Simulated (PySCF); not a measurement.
Isomers of C7H14N2.

All values: PBE0/pcSseg-1 (PySCF) at GFN2-xTB geometries, gas phase, one conformer each.

(1) Rank by HOMO–LUMO gap, highest first.
A. `[CH3:1][CH2:2][N:3]1[CH2:4][C@@H:5]([CH3:6])[C:7]([CH3:8])=[N:9]1` with C1–C2–N3–C4 69°, C2–N3–C4–C5 -154°, N3–C4–C5–C6 -107°, C4–C5–C7–C8 176°, C2–N3–N9–C7 153°
B. `[CH3:1][N:2]1[CH2:3][CH2:4][CH2:5][N:6]1[CH:7]1[CH2:8][CH2:9]1` with C5–N6–C7–C8 93°, C1–N2–C3–C4 91°, N2–C3–C4–C5 15°, C3–C4–C5–N6 5°, C4–C5–N6–C7 99°
C. `[CH2:1]=[CH:2][N:3]([CH2:4][CH2:5][CH3:6])/[N:7]=[CH:8]\[CH3:9]` with C1–C2–N3–C4 14°, C2–N3–C4–C5 152°, N3–C4–C5–C6 -64°, C2–N3–N7–C8 10°
D. `[H]/[N:1]=[CH:2]/[CH2:3][CH2:4][N:5]1[CH2:6][CH2:7][CH2:8][CH2:9]1` with N1–C2–C3–C4 -125°, C2–C3–C4–N5 -168°, C3–C4–N5–C6 -67°, C4–N5–C6–C7 -164°, N5–C6–C7–C8 19°, C6–C7–C8–C9 6°, C7–C8–C9–N5 -29°
E. `[CH2:1]=[CH:2]/[CH:3]=[N:4]/[NH:5][CH2:6][CH:7]([CH3:8])[CH3:9]` with C1–C2–C3–N4 -179°, C3–N4–N5–C6 -161°, N4–N5–C6–C7 78°, N5–C6–C7–C8 61°
F. `[CH2:1]=[CH:2][CH2:3][NH:4][N:5]([CH3:6])[CH2:7][CH:8]=[CH2:9]` with C1–C2–C3–N4 129°, C2–C3–N4–N5 168°, C3–N4–N5–C6 -144°, N4–N5–C7–C8 -70°, N5–C7–C8–C9 128°

(2) Rank by the lowest Hirshfeld charge on any atom, highest value first.
A. `[CH2:1]=[CH:2][CH2:3][NH:4][N:5]([CH3:6])[CH2:7][CH:8]=[CH2:9]` with C1–C2–C3–N4 129°, C2–C3–N4–N5 168°, C3–N4–N5–C6 -144°, N4–N5–C7–C8 -70°, N5–C7–C8–C9 128°
B. `[CH2:1]=[CH:2][N:3]([CH2:4][CH2:5][CH3:6])/[N:7]=[CH:8]\[CH3:9]` with C1–C2–N3–C4 14°, C2–N3–C4–C5 152°, N3–C4–C5–C6 -64°, C2–N3–N7–C8 10°
C. `[CH3:1][N:2]1[CH2:3][CH2:4][CH2:5][N:6]1[CH:7]1[CH2:8][CH2:9]1` with C5–N6–C7–C8 93°, C1–N2–C3–C4 91°, N2–C3–C4–C5 15°, C3–C4–C5–N6 5°, C4–C5–N6–C7 99°
D. `[H]/[N:1]=[CH:2]/[CH2:3][CH2:4][N:5]1[CH2:6][CH2:7][CH2:8][CH2:9]1` with N1–C2–C3–C4 -125°, C2–C3–C4–N5 -168°, C3–C4–N5–C6 -67°, C4–N5–C6–C7 -164°, N5–C6–C7–C8 19°, C6–C7–C8–C9 6°, C7–C8–C9–N5 -29°
E. `[CH2:1]=[CH:2][N:3]1[CH2:4][CH2:5][CH2:6][N:7]1[CH2:8][CH3:9]` with C1–C2–N3–C4 25°, C6–N7–C8–C9 83°, C2–N3–C4–C5 143°, N3–C4–C5–C6 -20°, C4–C5–C6–N7 33°, C5–C6–N7–C8 88°
F. `[CH2:1]1[CH2:2][CH:3]([NH:4][NH:5][CH:6]2[CH2:7][CH2:8]2)[CH2:9]1` with C2–C3–N4–N5 170°, C3–N4–N5–C6 87°, N4–N5–C6–C7 147°, C9–C1–C2–C3 11°, C1–C2–C3–N4 -127°, N5–C6–C7–C8 -111°, C2–C3–C9–C1 11°

(3) Rank by LUMO energy, highest first.
A. `[CH3:1][N:2]1[CH2:3][CH2:4][CH2:5][N:6]1[CH:7]1[CH2:8][CH2:9]1` with C5–N6–C7–C8 93°, C1–N2–C3–C4 91°, N2–C3–C4–C5 15°, C3–C4–C5–N6 5°, C4–C5–N6–C7 99°
B. `[CH2:1]=[CH:2][N:3]([CH:4]1[CH2:5][CH2:6]1)[N:7]([CH3:8])[CH3:9]` with C1–C2–N3–C4 -13°, C2–N3–C4–C5 90°, C2–N3–N7–C8 -71°
C. `[CH2:1]=[CH:2][CH2:3][NH:4][N:5]([CH3:6])[CH2:7][CH:8]=[CH2:9]` with C1–C2–C3–N4 129°, C2–C3–N4–N5 168°, C3–N4–N5–C6 -144°, N4–N5–C7–C8 -70°, N5–C7–C8–C9 128°
D. `[CH2:1]1[CH2:2][CH:3]([NH:4][NH:5][CH:6]2[CH2:7][CH2:8]2)[CH2:9]1` with C2–C3–N4–N5 170°, C3–N4–N5–C6 87°, N4–N5–C6–C7 147°, C9–C1–C2–C3 11°, C1–C2–C3–N4 -127°, N5–C6–C7–C8 -111°, C2–C3–C9–C1 11°
E. `[CH2:1]=[CH:2]/[CH:3]=[N:4]/[NH:5][CH2:6][CH:7]([CH3:8])[CH3:9]` with C1–C2–C3–N4 -179°, C3–N4–N5–C6 -161°, N4–N5–C6–C7 78°, N5–C6–C7–C8 61°
F. `[CH2:1]=[CH:2][CH2:3][N:4]1[CH2:5][CH2:6][CH2:7][N:8]1[CH3:9]` with C1–C2–C3–N4 -136°, C2–C3–N4–C5 75°, C3–N4–C5–C6 93°, N4–C5–C6–C7 12°, C5–C6–C7–N8 8°, C6–C7–N8–C9 96°

## Answers

(1) B (7.42 eV), F (6.67 eV), D (6.35 eV), A (6.02 eV), C (5.67 eV), E (5.17 eV).

(2) C (-0.097 e), A (-0.114 e), F (-0.126 e), B (-0.151 e), E (-0.176 e), D (-0.233 e).

(3) D (1.42 eV), A (1.25 eV), B (1.09 eV), F (0.40 eV), C (0.20 eV), E (-0.59 eV).

All values together:

```tsv
SMILES	μ (D)	HOMO (eV)	LUMO (eV)	lowest IAO charge (e)	highest IAO charge (e)	lowest Hirshfeld charge (e)	highest Hirshfeld charge (e)
C=CN1CCCN1CC	2.35	-5.42	1.21	-0.445 (C)	+0.159 (H)	-0.176 (C)	+0.048 (H)
[H]/N=C/CCN1CCCC1	1.76	-6.25	0.10	-0.438 (N)	+0.249 (H)	-0.233 (N)	+0.110 (H)
C=CN(C1CC1)N(C)C	1.34	-5.67	1.09	-0.429 (C)	+0.158 (H)	-0.168 (C)	+0.049 (H)
CN1CCCN1C1CC1	1.42	-6.17	1.25	-0.304 (C)	+0.157 (H)	-0.097 (C)	+0.046 (H)
C1CC(NNC2CC2)C1	1.55	-6.43	1.42	-0.331 (N/C)	+0.249 (H)	-0.126 (N)	+0.108 (H)
C=C/C=N/NCC(C)C	2.12	-5.76	-0.59	-0.422 (C)	+0.227 (H)	-0.122 (C)	+0.116 (H)
CC/C=N\NC1CCC1	1.86	-5.89	0.55	-0.412 (C)	+0.224 (H)	-0.118 (C)	+0.110 (H)
CCN1C[C@@H](C)C(C)=N1	1.97	-5.40	0.63	-0.440 (C)	+0.164 (H)	-0.129 (C)	+0.049 (H)
C=CN(CCC)/N=C\C	0.83	-5.69	-0.02	-0.462 (C)	+0.156 (H)	-0.151 (C)	+0.051 (H)
C=CCN1CCCN1C	1.39	-6.22	0.40	-0.327 (C)	+0.165 (H)	-0.107 (C)	+0.045 (H)
CCN(C)/N=C\C1CC1	2.01	-5.48	0.86	-0.436 (C)	+0.160 (H)	-0.127 (C)	+0.052 (H)
C=CCNN(C)CC=C	1.12	-6.47	0.20	-0.331 (N)	+0.216 (H)	-0.114 (N)	+0.093 (H)
```

Conformers: `[CH2:1]=[CH:2][N:3]1[CH2:4][CH2:5][CH2:6][N:7]1[CH2:8][CH3:9]` with C1–C2–N3–C4 25°, C6–N7–C8–C9 83°, C2–N3–C4–C5 143°, N3–C4–C5–C6 -20°, C4–C5–C6–N7 33°, C5–C6–N7–C8 88°; `[H]/[N:1]=[CH:2]/[CH2:3][CH2:4][N:5]1[CH2:6][CH2:7][CH2:8][CH2:9]1` with N1–C2–C3–C4 -125°, C2–C3–C4–N5 -168°, C3–C4–N5–C6 -67°, C4–N5–C6–C7 -164°, N5–C6–C7–C8 19°, C6–C7–C8–C9 6°, C7–C8–C9–N5 -29°; `[CH2:1]=[CH:2][N:3]([CH:4]1[CH2:5][CH2:6]1)[N:7]([CH3:8])[CH3:9]` with C1–C2–N3–C4 -13°, C2–N3–C4–C5 90°, C2–N3–N7–C8 -71°; `[CH3:1][N:2]1[CH2:3][CH2:4][CH2:5][N:6]1[CH:7]1[CH2:8][CH2:9]1` with C5–N6–C7–C8 93°, C1–N2–C3–C4 91°, N2–C3–C4–C5 15°, C3–C4–C5–N6 5°, C4–C5–N6–C7 99°; `[CH2:1]1[CH2:2][CH:3]([NH:4][NH:5][CH:6]2[CH2:7][CH2:8]2)[CH2:9]1` with C2–C3–N4–N5 170°, C3–N4–N5–C6 87°, N4–N5–C6–C7 147°, C9–C1–C2–C3 11°, C1–C2–C3–N4 -127°, N5–C6–C7–C8 -111°, C2–C3–C9–C1 11°; `[CH2:1]=[CH:2]/[CH:3]=[N:4]/[NH:5][CH2:6][CH:7]([CH3:8])[CH3:9]` with C1–C2–C3–N4 -179°, C3–N4–N5–C6 -161°, N4–N5–C6–C7 78°, N5–C6–C7–C8 61°; `[CH3:1][CH2:2]/[CH:3]=[N:4]\[NH:5][CH:6]1[CH2:7][CH2:8][CH2:9]1` with C1–C2–C3–N4 -85°, C3–N4–N5–C6 165°, N4–N5–C6–C7 -104°, N5–C6–C7–C8 -131°, C6–C7–C8–C9 12°, C7–C8–C9–C6 -12°, N5–C6–C9–C8 133°; `[CH3:1][CH2:2][N:3]1[CH2:4][C@@H:5]([CH3:6])[C:7]([CH3:8])=[N:9]1` with C1–C2–N3–C4 69°, C2–N3–C4–C5 -154°, N3–C4–C5–C6 -107°, C4–C5–C7–C8 176°, C2–N3–N9–C7 153°; `[CH2:1]=[CH:2][N:3]([CH2:4][CH2:5][CH3:6])/[N:7]=[CH:8]\[CH3:9]` with C1–C2–N3–C4 14°, C2–N3–C4–C5 152°, N3–C4–C5–C6 -64°, C2–N3–N7–C8 10°; `[CH2:1]=[CH:2][CH2:3][N:4]1[CH2:5][CH2:6][CH2:7][N:8]1[CH3:9]` with C1–C2–C3–N4 -136°, C2–C3–N4–C5 75°, C3–N4–C5–C6 93°, N4–C5–C6–C7 12°, C5–C6–C7–N8 8°, C6–C7–N8–C9 96°; `[CH3:1][CH2:2][N:3]([CH3:4])/[N:5]=[CH:6]\[CH:7]1[CH2:8][CH2:9]1` with C1–C2–N3–C4 -68°, C2–N3–N5–C6 -166°, N5–C6–C7–C8 159°; `[CH2:1]=[CH:2][CH2:3][NH:4][N:5]([CH3:6])[CH2:7][CH:8]=[CH2:9]` with C1–C2–C3–N4 129°, C2–C3–N4–N5 168°, C3–N4–N5–C6 -144°, N4–N5–C7–C8 -70°, N5–C7–C8–C9 128°.

Cost: 12 timed runs behind this (PBE0/pcSseg-1 NMR shielding; inputs of 23 atoms) took 34 s to 2.8 min of wall time each (median 57 s), on one thread of Arm Neoverse V1 (where recorded). Some hosts were shared with other jobs.
